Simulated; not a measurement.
Reactions of FH8NSi3, SMILES `N[SiH](F)[SiH2][SiH3]`.

Computed with an electronic-structure code on PBE0-D4/def2-TZVP structures; ΔE is electronic, products minus reactants. CBS: MP2 limit from def2 TZ/QZ plus the TZ coupled-cluster correction, frozen cores. This one scheme is used for every species, atoms too. For atomizations the MP2-based limit and the directly extrapolated one differ by several kJ/mol either way, and by 10 to 25 for some Ge, Se and Sn compounds, so smaller differences from it don't rank the levels. Functionals use def2-TZVPP. No spin–orbit coupling; open shells (•) take unrestricted orbitals. Spin–orbit coupling would lower the free atoms: a little for F, Si. Elements past krypton have def2 core potentials. For Sb outer-core shells are correlated without core-valence functions, so the limit isn't a true one: a few kJ/mol of doubt a bond, and 10 to 20 or more in all where bonds break to atoms. Each species was taken in one conformer, which may not be the lowest.

| reaction | PBE0-D4 (eV) | PBE-D4 (eV) | HF/CBS(def2) (eV) | CCSD(T)/CBS(def2) (eV) |
| --- | --- | --- | --- | --- |
| `N[SiH](F)[SiH2][SiH3]` → `N[SiH2][SiH3]` + `F[SiH]` | 2.64 | 2.54 | 2.19 | 2.45 |
| `N[SiH](F)[SiH2][SiH3]` + H₂O → `N[SiH](O)[SiH2][SiH3]` + H–F | 0.47 | 0.48 | 0.56 | 0.48 |
| `N[SiH](F)[SiH2][SiH3]` + `BNC=C` → `BN(C=C)[SiH2][SiH3]` + `N[SiH2]F` | -0.14 | -0.07 | -0.36 | -0.34 |
| `N[SiH](F)[SiH2][SiH3]` + `N[SiH2]N[SiH](N)O` → `N[Si@H](O)N[Si@@H](N)F` + `N[SiH2][SiH2][SiH3]` | -0.11 | -0.09 | -0.14 | -0.11 |
| `N[SiH](F)[SiH2][SiH3]` + H₂ → `N[SiH2][SiH2][SiH3]` + H–F | 1.30 | 1.33 | 1.38 | 1.36 |
| `N[SiH](F)[SiH2][SiH3]` → F• + 8 H• + N• + 3 Si• | 43.00 | 43.41 | 32.24 | 43.63 |
| `N[SiH](F)[SiH2][SiH3]` + `[OH][SbH2]` → `N[SiH](F)[O][SbH2]` + disilane | -1.26 | -1.16 | -1.72 | -1.44 |
| `N[SiH](F)[SiH2][SiH3]` + H₂O → `N[SiH](F)[SiH2]O` + SiH₄ | -0.54 | -0.51 | -1.00 | -0.68 |

Largest T1 diagnostic: 0.015, for `F[SiH]`.

Wall times of runs on species here (2 to 16 atoms): PBE-D4/def2-TZVPP single point (18 runs), 0.1 to 13 s each on 2 to 4 threads, plus one NVIDIA H100 GPU for 4 of the runs; PBE0-D4/def2-TZVP relaxation (18 runs), 0.15 to 80 s each on 2 to 4 threads, plus one NVIDIA H100 GPU for 4 of the runs. They ran on various AMD EPYC, Arm Neoverse and Intel Xeon processors (where recorded). Some hosts and some GPUs were shared, so the times are rough. The program was a development build.
